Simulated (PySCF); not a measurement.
PySCF job for C2H6OSi2, SMILES C1=C[SiH2]O[SiH2]1, PBE/def2-TZVP. The structure is a stationary point at PBE0-D3(BJ)/def2-SVP. This is a generated structure with no PubChem entry under its InChIKey; it may be hypothetical.

```python
import numpy as np
from pyscf import gto, scf, dft, lo
from pyscf.data import radii
from pyscf.prop.polarizability import rks as pol

mol = gto.M(
    atom='''
    C    -0.67467174    0.00000000    1.40055004
    C     0.67467171    0.00000000    1.40055004
    Si    1.41569547   -0.00000000   -0.32820731
    O     0.00000000   -0.00000000   -1.22719968
    Si   -1.41569546   -0.00000000   -0.32820733
    H    -1.24185002    0.00000000    2.34024420
    H     1.24185000    0.00000000    2.34024421
    H     2.23597080   -1.21198068   -0.61992161
    H     2.23597080    1.21198068   -0.61992162
    H    -2.23597080   -1.21198068   -0.61992163
    H    -2.23597080    1.21198068   -0.61992164
    ''',
    basis='def2-TZVP',
    charge=0,
    spin=0,
    symmetry=True,
    max_memory=1600,
    verbose=4,
)
mf = dft.RKS(mol, xc='pbe').density_fit(auxbasis='def2-universal-jkfit')
mf.grids.level = 3
mf.conv_tol = 1e-10
mf.max_cycle = 100
mf.kernel()
mf.analyze()

# [left out here: the lines that compute and print the populations, bond orders and multipoles]
```

Program output:

```
[...]
MO #149 (A1 #53), energy= 2.66754676983574 occ= 0
MO #150 (B1 #48), energy= 2.68367637579614 occ= 0
MO #151 (B2 #27), energy= 2.70173052829865 occ= 0
MO #152 (A2 #24), energy= 2.76590959725807 occ= 0
MO #153 (A1 #54), energy= 2.77080578070605 occ= 0
MO #154 (B2 #28), energy= 2.78230638694461 occ= 0
MO #155 (B1 #49), energy= 2.80680721912447 occ= 0
MO #156 (B2 #29), energy= 2.82039588578288 occ= 0
MO #157 (B2 #30), energy= 2.85421531209676 occ= 0
MO #158 (A1 #55), energy= 2.90460920942411 occ= 0
MO #159 (A1 #56), energy= 2.91847858498692 occ= 0
MO #160 (A1 #57), energy= 3.04056992382004 occ= 0
MO #161 (A2 #25), energy= 3.06574416336555 occ= 0
MO #162 (A2 #26), energy= 3.08655833503325 occ= 0
MO #163 (B2 #31), energy= 3.10066565880157 occ= 0
MO #164 (A1 #58), energy= 3.20913788409323 occ= 0
MO #165 (B1 #50), energy= 3.24256130815 occ= 0
MO #166 (B1 #51), energy= 3.28631748785021 occ= 0
MO #167 (A2 #27), energy= 3.3031111392792 occ= 0
MO #168 (B1 #52), energy= 3.31370621912052 occ= 0
MO #169 (A1 #59), energy= 3.34499572561444 occ= 0
MO #170 (B2 #32), energy= 3.35772089201972 occ= 0
MO #171 (B1 #53), energy= 3.47729417733152 occ= 0
MO #172 (A2 #28), energy= 3.55392086830343 occ= 0
MO #173 (A1 #60), energy= 3.60303376374311 occ= 0
MO #174 (B1 #54), energy= 3.69750852618705 occ= 0
MO #175 (A1 #61), energy= 3.95670853181714 occ= 0
MO #176 (A2 #29), energy= 4.24047831527112 occ= 0
MO #177 (A1 #62), energy= 4.26758761139084 occ= 0
MO #178 (B1 #55), energy= 4.27359610627908 occ= 0
MO #179 (B1 #56), energy= 4.49667609634142 occ= 0
MO #180 (B1 #57), energy= 4.65313647275705 occ= 0
MO #181 (B2 #33), energy= 5.04147828344687 occ= 0
MO #182 (A1 #63), energy= 5.05756186497291 occ= 0
MO #183 (B1 #58), energy= 5.08737539667629 occ= 0
MO #184 (A2 #30), energy= 5.1019592736057 occ= 0
MO #185 (B2 #34), energy= 5.13797844067086 occ= 0
MO #186 (A1 #64), energy= 5.14717469423321 occ= 0
MO #187 (B1 #59), energy= 5.27839224586769 occ= 0
MO #188 (B2 #35), energy= 6.02736334220301 occ= 0
MO #189 (A2 #31), energy= 6.05719151704509 occ= 0
MO #190 (A1 #65), energy= 6.26165600607788 occ= 0
MO #191 (A1 #66), energy= 6.35850705882234 occ= 0
MO #192 (B2 #36), energy= 6.36617973881454 occ= 0
MO #193 (B1 #60), energy= 6.43752971629181 occ= 0
MO #194 (A1 #67), energy= 6.45782780798314 occ= 0
MO #195 (A2 #32), energy= 6.48953796226934 occ= 0
MO #196 (B1 #61), energy= 6.49660969811196 occ= 0
MO #197 (A1 #68), energy= 6.78482757597801 occ= 0
MO #198 (B1 #62), energy= 6.85227731224534 occ= 0
MO #199 (A1 #69), energy= 11.2098348112597 occ= 0
MO #200 (B1 #63), energy= 11.366428785053 occ= 0
MO #201 (A1 #70), energy= 21.668393646925 occ= 0
MO #202 (B1 #64), energy= 22.2498837553221 occ= 0
MO #203 (A1 #71), energy= 43.2426818385405 occ= 0
 ** Mulliken pop on meta-lowdin orthogonal AOs  **
 ** Mulliken pop  **
pop of  0 C 1s            1.99986
pop of  0 C 2s            1.07922
pop of  0 C 3s            0.00277
pop of  0 C 4s            0.00138
pop of  0 C 5s            0.00014
pop of  0 C 2px           1.10020
pop of  0 C 2py           0.96065
pop of  0 C 2pz           1.17108
pop of  0 C 3px           0.00337
pop of  0 C 3py           0.00293
pop of  0 C 3pz           0.00206
pop of  0 C 4px           0.00107
pop of  0 C 4py           0.00040
pop of  0 C 4pz           0.00046
pop of  0 C 3dxy          0.00071
pop of  0 C 3dyz          0.00033
pop of  0 C 3dz^2         0.00181
pop of  0 C 3dxz          0.00102
pop of  0 C 3dx2-y2       0.00191
pop of  0 C 4dxy          0.00021
pop of  0 C 4dyz          0.00018
pop of  0 C 4dz^2         0.00046
pop of  0 C 4dxz          0.00058
pop of  0 C 4dx2-y2       0.00016
pop of  0 C 4f-3          0.00011
pop of  0 C 4f-2          0.00003
pop of  0 C 4f-1          0.00019
pop of  0 C 4f+0          0.00023
pop of  0 C 4f+1          0.00097
pop of  0 C 4f+2          0.00039
pop of  0 C 4f+3          0.00046
pop of  1 C 1s            1.99986
pop of  1 C 2s            1.07922
pop of  1 C 3s            0.00277
pop of  1 C 4s            0.00138
pop of  1 C 5s            0.00014
pop of  1 C 2px           1.10020
pop of  1 C 2py           0.96065
pop of  1 C 2pz           1.17108
pop of  1 C 3px           0.00337
pop of  1 C 3py           0.00293
pop of  1 C 3pz           0.00206
pop of  1 C 4px           0.00107
pop of  1 C 4py           0.00040
pop of  1 C 4pz           0.00046
pop of  1 C 3dxy          0.00071
pop of  1 C 3dyz          0.00033
pop of  1 C 3dz^2         0.00181
pop of  1 C 3dxz          0.00102
pop of  1 C 3dx2-y2       0.00191
pop of  1 C 4dxy          0.00021
pop of  1 C 4dyz          0.00018
pop of  1 C 4dz^2         0.00046
pop of  1 C 4dxz          0.00058
pop of  1 C 4dx2-y2       0.00016
pop of  1 C 4f-3          0.00011
pop of  1 C 4f-2          0.00003
pop of  1 C 4f-1          0.00019
pop of  1 C 4f+0          0.00023
pop of  1 C 4f+1          0.00097
pop of  1 C 4f+2          0.00039
pop of  1 C 4f+3          0.00046
pop of  2 Si 1s           1.99998
pop of  2 Si 2s           1.99957
pop of  2 Si 3s           1.02167
pop of  2 Si 4s           0.00437
pop of  2 Si 5s           0.00034
pop of  2 Si 2px          1.99978
pop of  2 Si 2py          1.99979
pop of  2 Si 2pz          1.99979
pop of  2 Si 3px          0.60701
pop of  2 Si 3py          0.86820
pop of  2 Si 3pz          0.60769
pop of  2 Si 4px          0.00848
pop of  2 Si 4py          0.00928
pop of  2 Si 4pz          0.00915
pop of  2 Si 5px          0.00105
pop of  2 Si 5py          0.00070
pop of  2 Si 5pz          0.00150
pop of  2 Si 6px          0.00016
pop of  2 Si 6py          0.00008
pop of  2 Si 6pz          0.00014
pop of  2 Si 3dxy         0.01721
pop of  2 Si 3dyz         0.00716
pop of  2 Si 3dz^2        0.00997
pop of  2 Si 3dxz         0.00511
pop of  2 Si 3dx2-y2      0.00649
pop of  2 Si 4dxy         0.00321
pop of  2 Si 4dyz         0.00067
pop of  2 Si 4dz^2        0.00272
pop of  2 Si 4dxz         0.00253
pop of  2 Si 4dx2-y2      0.00051
pop of  2 Si 4f-3         0.00081
pop of  2 Si 4f-2         0.00023
pop of  2 Si 4f-1         0.00035
pop of  2 Si 4f+0         0.00048
pop of  2 Si 4f+1         0.00054
pop of  2 Si 4f+2         0.00008
pop of  2 Si 4f+3         0.00099
pop of  3 O 1s            1.99993
pop of  3 O 2s            1.65372
pop of  3 O 3s            0.00097
pop of  3 O 4s            0.00093
pop of  3 O 5s            0.00009
pop of  3 O 2px           1.52332
pop of  3 O 2py           1.81411
pop of  3 O 2pz           1.76400
pop of  3 O 3px           0.00110
pop of  3 O 3py           0.00542
pop of  3 O 3pz           0.00429
pop of  3 O 4px           0.00143
pop of  3 O 4py           0.00041
pop of  3 O 4pz           0.00096
pop of  3 O 3dxy          0.00000
pop of  3 O 3dyz          0.00291
pop of  3 O 3dz^2         0.00306
pop of  3 O 3dxz          0.00383
pop of  3 O 3dx2-y2       0.00141
pop of  3 O 4dxy          0.00004
pop of  3 O 4dyz          0.00047
pop of  3 O 4dz^2         0.00042
pop of  3 O 4dxz          0.00050
pop of  3 O 4dx2-y2       0.00026
pop of  3 O 4f-3          0.00023
pop of  3 O 4f-2          0.00000
pop of  3 O 4f-1          0.00001
pop of  3 O 4f+0          0.00006
pop of  3 O 4f+1          0.00002
pop of  3 O 4f+2          0.00033
pop of  3 O 4f+3          0.00027
pop of  4 Si 1s           1.99998
pop of  4 Si 2s           1.99957
pop of  4 Si 3s           1.02167
pop of  4 Si 4s           0.00437
pop of  4 Si 5s           0.00034
pop of  4 Si 2px          1.99978
pop of  4 Si 2py          1.99979
pop of  4 Si 2pz          1.99979
pop of  4 Si 3px          0.60701
pop of  4 Si 3py          0.86820
pop of  4 Si 3pz          0.60769
pop of  4 Si 4px          0.00848
pop of  4 Si 4py          0.00928
pop of  4 Si 4pz          0.00915
pop of  4 Si 5px          0.00105
pop of  4 Si 5py          0.00070
pop of  4 Si 5pz          0.00150
pop of  4 Si 6px          0.00016
pop of  4 Si 6py          0.00008
pop of  4 Si 6pz          0.00014
pop of  4 Si 3dxy         0.01721
pop of  4 Si 3dyz         0.00716
pop of  4 Si 3dz^2        0.00997
pop of  4 Si 3dxz         0.00511
pop of  4 Si 3dx2-y2      0.00649
pop of  4 Si 4dxy         0.00321
pop of  4 Si 4dyz         0.00067
pop of  4 Si 4dz^2        0.00272
pop of  4 Si 4dxz         0.00253
pop of  4 Si 4dx2-y2      0.00051
pop of  4 Si 4f-3         0.00081
pop of  4 Si 4f-2         0.00023
pop of  4 Si 4f-1         0.00035
pop of  4 Si 4f+0         0.00048
pop of  4 Si 4f+1         0.00054
pop of  4 Si 4f+2         0.00008
pop of  4 Si 4f+3         0.00099
pop of  5 H 1s            0.86394
pop of  5 H 2s            0.00456
pop of  5 H 3s            0.00271
pop of  5 H 2px           0.00022
pop of  5 H 2py           0.00014
pop of  5 H 2pz           0.00054
pop of  6 H 1s            0.86394
pop of  6 H 2s            0.00456
pop of  6 H 3s            0.00271
pop of  6 H 2px           0.00022
pop of  6 H 2py           0.00014
pop of  6 H 2pz           0.00054
pop of  7 H 1s            1.09230
pop of  7 H 2s            0.00358
pop of  7 H 3s            0.00116
pop of  7 H 2px           0.00107
pop of  7 H 2py           0.00277
pop of  7 H 2pz           0.00036
pop of  8 H 1s            1.09230
pop of  8 H 2s            0.00358
pop of  8 H 3s            0.00116
pop of  8 H 2px           0.00107
pop of  8 H 2py           0.00277
pop of  8 H 2pz           0.00036
pop of  9 H 1s            1.09230
pop of  9 H 2s            0.00358
pop of  9 H 3s            0.00116
pop of  9 H 2px           0.00107
pop of  9 H 2py           0.00277
pop of  9 H 2pz           0.00036
pop of  10 H 1s           1.09230
pop of  10 H 2s           0.00358
pop of  10 H 3s           0.00116
pop of  10 H 2px          0.00107
pop of  10 H 2py          0.00277
pop of  10 H 2pz          0.00036
 [note: PySCF takes these on meta-Lowdin orbitals]
 ** Mulliken atomic charges  **
charge of    0C =     -0.33536
charge of    1C =     -0.33536
charge of    2Si =      0.80219
charge of    3O =     -0.78450
charge of    4Si =      0.80219
charge of    5H =      0.12789
charge of    6H =      0.12789
charge of    7H =     -0.10124
charge of    8H =     -0.10124
charge of    9H =     -0.10124
charge of   10H =     -0.10124
Dipole moment(X, Y, Z, Debye):  0.00000,  0.00000,  1.54598
Mulliken charges [-0.2089 -0.2089  0.3564 -0.3797  0.3564  0.1129  0.1129 -0.0353 -0.0353
 -0.0353 -0.0353] spin [0. 0. 0. 0. 0. 0. 0. 0. 0. 0. 0.]
lowdin charges [-0.269  -0.269   0.1988  0.0029  0.1988  0.1333  0.1333 -0.0323 -0.0323
 -0.0323 -0.0323] spin [0. 0. 0. 0. 0. 0. 0. 0. 0. 0. 0.]
meta_lowdin charges [-0.3354 -0.3354  0.8022 -0.7845  0.8022  0.1279  0.1279 -0.1012 -0.1012
 -0.1012 -0.1012] spin [0. 0. 0. 0. 0. 0. 0. 0. 0. 0. 0.]
IAO charges [-0.4162 -0.4162  0.95   -0.8513  0.95    0.157   0.157  -0.1326 -0.1326
 -0.1326 -0.1326] spin [0. 0. 0. 0. 0. 0. 0. 0. 0. 0. 0.]
bond order C1-C2: Mayer 1.895, Wiberg (Lowdin) 2.083
bond order C1-Si3: Mayer 0.074, Wiberg (Lowdin) 0.292
bond order C2-Si3: Mayer 0.983, Wiberg (Lowdin) 1.096
bond order Si3-O4: Mayer 1.142, Wiberg (Lowdin) 1.512
bond order C1-Si5: Mayer 0.983, Wiberg (Lowdin) 1.096
bond order C2-Si5: Mayer 0.074, Wiberg (Lowdin) 0.292
bond order Si3-Si5: Mayer 0.074, Wiberg (Lowdin) 0.262
bond order O4-Si5: Mayer 1.142, Wiberg (Lowdin) 1.512
bond order C1-H6: Mayer 0.916, Wiberg (Lowdin) 0.851
bond order C2-H6: Mayer 0.006, Wiberg (Lowdin) 0.112
bond order C1-H7: Mayer 0.006, Wiberg (Lowdin) 0.112
bond order C2-H7: Mayer 0.916, Wiberg (Lowdin) 0.851
bond order Si3-H8: Mayer 0.920, Wiberg (Lowdin) 0.926
bond order Si3-H9: Mayer 0.920, Wiberg (Lowdin) 0.926
bond order Si5-H10: Mayer 0.920, Wiberg (Lowdin) 0.926
bond order Si5-H11: Mayer 0.920, Wiberg (Lowdin) 0.926
dipole / D [0.    0.    1.546] traceless quadrupole (Buckingham) / D A [[ 2.6222  0.      0.    ]
 [ 0.     -3.1226  0.    ]
 [ 0.      0.      0.5004]]
ESP charges [-0.2488 -0.2488  0.4401 -0.3645  0.4401  0.1452  0.1452 -0.0771 -0.0771
 -0.0771 -0.0771]
Isotropic polarizability 74.4733956735
Polarizability anisotropy 29.3284623142
```

Self-consistency was reached.
